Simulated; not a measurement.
Reactions of CH6B2O2 (`BOC(B)O`).

Program: an electronic-structure code. Geometries: PBE0-D4/def2-TZVP. ΔE: electronic, gas phase. CCSD(T)/CBS is the MP2 limit (def2-TZVPP, def2-QZVPP) plus CCSD(T) − MP2 in def2-TZVPP, frozen cores. This one scheme is used for every species. For Ge, Se outer-core shells are correlated without core-valence functions, which leaves a few kJ/mol of doubt a bond. Scalar relativity is left out up to krypton. One conformer a species, not always the lowest. Close contacts that the SMILES don't draw, and that count in the energies: B···O 1.72 Å in `BOC(B)O`; O···B 1.66 Å in `BC(O)O`; O···B 1.65 Å in `BC(O)OC`.

```tsv
reaction	CCSD(T)/CBS(def2) (kJ/mol)
`BOC(B)O` + `CNCF` → `BN(C)CF` + `BC(O)O`	-24
`BOC(B)O` + H₂Se → `B[SeH]` + `BC(O)O`	?
`BOC(B)O` + `BNCC` → `BN(B)CC` + `BOCO`	-129
`BOC(B)O` + `N=CO` → `BOC=N` + `BOCO`	-141
`BOC(B)O` + `[OH][GeH2][F]` → `B[O][GeH2][F]` + `BOCO`	?
`BOC(B)O` + CH₃OH → `BC(O)OC` + `BO`	-40
`BOC(B)O` + `C=C([SiH3])S` → `BSC(=C)[SiH3]` + `BC(O)O`	13
`BOC(B)O` + `C[SiH](O)[SiH3]` → `B[SiH](O)[SiH3]` + `BC(O)OC`	226
`BOC(B)O` + SiH₄ → `BC(O)[SiH3]` + `BO`	-74
`BOC(B)O` + `[OH][Al]([Cl])[Cl]` → `B[O][Al]([Cl])[Cl]` + `BC(O)O`	?
```

Q: Fill in the missing values. (Estimate.)

A: the program gave: `BOC(B)O` + H₂Se → `B[SeH]` + `BC(O)O`: +26.2 kJ/mol; `BOC(B)O` + `[OH][GeH2][F]` → `B[O][GeH2][F]` + `BOCO`: -166.6 kJ/mol; `BOC(B)O` + `[OH][Al]([Cl])[Cl]` → `B[O][Al]([Cl])[Cl]` + `BC(O)O`: -14.8 kJ/mol.

Largest T1 diagnostic: 0.015, for `BOC=N`.

Wall times of runs on species here (3 to 14 atoms): PBE0-D4/def2-TZVPP single point (24 runs), 0.45 to 4.6 s each; PBE0-D4/def2-TZVP vibrational analysis (22 runs), 4.5 s to 3.1 min each. They ran on 2 to 4 threads of various AMD EPYC, Arm Neoverse and Intel Xeon processors (where recorded). Some hosts were shared, and the program was a development build.
